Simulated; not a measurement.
A set of 12 reactions (ligand exchange), with CCSD(T)/CBS values in kJ/mol:

| reaction | ΔE |
| --- | --- |
| `F[SiH](Cl)N[SiH3]` + `N=CF` → `F/C=N/[SiH](F)Cl` + `N[SiH3]` | 20.9 |
| `N[SiH](O)[GaH2]` + `N[SiH2]N` → `N[SiH2]N[SiH](N)O` + `[GaH3]` | -86.2 |
| `[NH]=[Nb]([F])([F])[Cl]` + HCl → `[NH]=[Nb]([F])([Cl])[Cl]` + H–F | -2.1 |
| `C[NH][AlH][SiH3]` + NH₃ → `C[NH][AlH][NH2]` + SiH₄ | -78.8 |
| `[OH][Zr]([OH])([OH])[SH]` + H₂Se → `[OH][Zr]([OH])([OH])[SeH]` + H₂S | -11.2 |
| `F[SiH](Cl)N[SiH3]` + CH₃OH → `CO[SiH](F)Cl` + `N[SiH3]` | -36.1 |
| `S[SiH2][GaH][I]` + `C=N` → `C=N[SiH2]S` + `[GaH2][I]` | -10.3 |
| `[Cl][GeH2][S][GeH3]` + CH₃OH → `C[O][GeH2][Cl]` + `[SH][GeH3]` | 32.9 |
| `O[SiH](F)CF` + H₂S → `FC[SiH](F)S` + H₂O | 45.7 |
| `C[O][Sn]([NH2])([O]C)[O]C` + `CC(C)N` → `C[O][Sn]([NH]C(C)C)([O]C)[O]C` + NH₃ | -6.7 |
| `[NH2][Zr]([NH2])([F])[Cl]` + HCl → `[NH2][Zr]([NH2])([Cl])[Cl]` + H–F | 5.3 |
| `N[SiH]([SiH3])[InH2]` + `C=NCS` → `C=NCS[SiH3]` + `N[SiH2][InH2]` | -57.1 |

Gas-phase electronic energies from the program, PBE0-D4/def2-TZVP geometries. CCSD(T)/CBS is the MP2 limit (def2-TZVPP, def2-QZVPP) plus CCSD(T) − MP2 in def2-TZVPP, frozen cores. This one scheme is used for every species. Functionals use def2-TZVPP. B3LYP here is the variant with VWN-RPA as its local correlation; programs differ in this. Elements past krypton have def2 core potentials. For Ga, Ge, I, In, Nb, Se, Sn, Zr outer-core shells are correlated without core-valence functions, which leaves a few kJ/mol of doubt a bond. Scalar relativity is left out up to krypton. One conformer a species, not always the lowest.

(1) Give the mean, mean absolute and largest difference (level minus CCSD(T)/CBS, kJ/mol) for: PBE-D4, r2SCAN-D4, B3LYP-D4, ωB97X-V, ωB97M-V, PBE, PBE0, HF/def2-TZVPP, MP2/def2-TZVPP, SCS-MP2/def2-TZVPP, CCSD/def2-TZVPP, MP2/def2-QZVPP, SCS-MP2/def2-QZVPP, HF/CBS(def2). (Estimate.)

The largest T1 diagnostic in the set is 0.020, for `[NH]=[Nb]([F])([F])[Cl]` (customary mark 0.02).

CCSD(T)/CBS is a level of theory with its own doubt, and the functionals carry their triple-zeta basis error, so these figures describe this set and don't rank the functionals.

Results:

(1) The calculation gave: 
```tsv
level	mean	mean absolute	largest
PBE-D4	6.3	9.0	20.2
r2SCAN-D4	1.8	4.4	12.9
B3LYP-D4	1.6	3.6	11.1
ωB97X-V	1.9	5.3	17.8
ωB97M-V	0.2	5.4	13.5
PBE	7.5	10.1	19.4
PBE0	5.0	6.6	13.5
HF/def2-TZVPP	-2.0	12.7	-28.2
MP2/def2-TZVPP	-4.4	4.7	-9.7
SCS-MP2/def2-TZVPP	-3.0	5.2	-11.9
CCSD/def2-TZVPP	0.6	4.0	8.4
MP2/def2-QZVPP	-4.7	5.0	-12.1
SCS-MP2/def2-QZVPP	-3.3	4.8	-11.7
HF/CBS(def2)	-2.4	13.5	-30.9
```

Wall times of runs on species here (2 to 28 atoms): PBE-D4/def2-TZVPP single point (41 runs), 0.2 to 20 s each on 2 to 11 threads, plus one NVIDIA H100 GPU for 3 of the runs; wB97X-V/def2-TZVPP single point (41 runs), 0.4 to 38 s each on 2 to 11 threads, plus one NVIDIA H100 GPU for 3 of the runs; CCSD(T)/def2-QZVPP single point (13 runs), 0.75 s to 5.7 min each on 2 to 4 threads, plus one NVIDIA H100 GPU for one of the runs; PBE0-D4/def2-TZVP vibrational analysis (38 runs), 0.8 s to 6.9 min each on 2 to 4 threads. They ran on various AMD EPYC, Arm Neoverse and Intel Xeon processors (where recorded). Some hosts and some GPUs were shared, and the program was a development build.
